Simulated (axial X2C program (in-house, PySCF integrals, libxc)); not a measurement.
**Curves of BkCN⁺ from open-shell CI on f9 s0**

Computed with an axial X2C code built on PySCF integrals: two-component X2C with atomic mean-field Coulomb and Gaunt terms, basis Bk dyall-v3z, C dyall-v3z, N dyall-v3z (cores contracted in-house). Orbitals come from Hartree–Fock averaged over the configuration Bk f9 s0; CI then distributes these electrons over the f, s shells of Bk.

Scan along the Bk–C bond with CN moving as one mass, its bond held at 1.160 Å; masses Bk 247.070 u, C 12.000 u, N 14.003 u. Energies in cm⁻¹ from the lowest point; levels are followed by energy order within each Ω. Lowest level at 2.401 Å: 100% f9.

| R (Å) | (1)Ω=15/2 | (1)Ω=13/2 | (1)Ω=11/2 | (1)Ω=9/2 | (1)Ω=7/2 |
| --- | --- | --- | --- | --- | --- |
| 2.233 | 1674 | 1992 | 2310 | 2578 | 2775 |
| 2.317 | 419 | 777 | 1117 | 1397 | 1602 |
| 2.401 | 0 | 379 | 728 | 1013 | 1220 |
| 2.497 | 296 | 684 | 1033 | 1315 | 1520 |
| 2.593 | 1202 | 1588 | 1929 | 2204 | 2404 |
| 2.701 | 2734 | 3108 | 3437 | 3699 | 3891 |
| 2.833 | 5086 | 5441 | 5749 | 5994 | 6175 |

Task: Fit the curves (1)Ω=15/2, (1)Ω=13/2, (1)Ω=11/2, (1)Ω=9/2, (1)Ω=7/2 near their minima.

Result: From the open-shell CI curves, Te from the lowest:

```tsv
level	Te (cm⁻¹)	Re (Å)	ωe (cm⁻¹)
(1)Ω=15/2	0	2.410	354.3
(1)Ω=13/2	381	2.409	351.8
(1)Ω=11/2	730	2.408	349.6
(1)Ω=9/2	1015	2.408	348.0
(1)Ω=7/2	1221	2.408	347.0
```

Without dynamic correlation distances can be off by several hundredths of an Å (long for ionic bonds, short for multiple bonds) and the wavenumbers are rough.

The 5 lowest curves are shown; the next is (1)Ω=5/2, from 1353 cm⁻¹.

There is no dynamic correlation: spin–orbit spacings and, for f shells, spacings inside one term are the most reliable numbers, splittings between terms come out too wide, and energies between configurations are not reliable, so the lowest level need not be the ground state of the molecule. At most 4 roots were kept for each Ω > 0 (twice that for Ω = 0) within 2.2 eV of the lowest, so higher up levels can be missing between those listed; levels with Ω > 0 are doubly degenerate and listed once, Ω = 0 levels singly. States that fill the shells left empty in the average are placed too high. The molecule was held linear; bending was not examined.

Time and hardware: 9 timed runs behind this (inputs of 3 atoms) took 8.6 s to 2.6 min of wall time each (median 11 s), on one thread of Arm Neoverse N1. The hosts were shared with other jobs, which can slow a run.
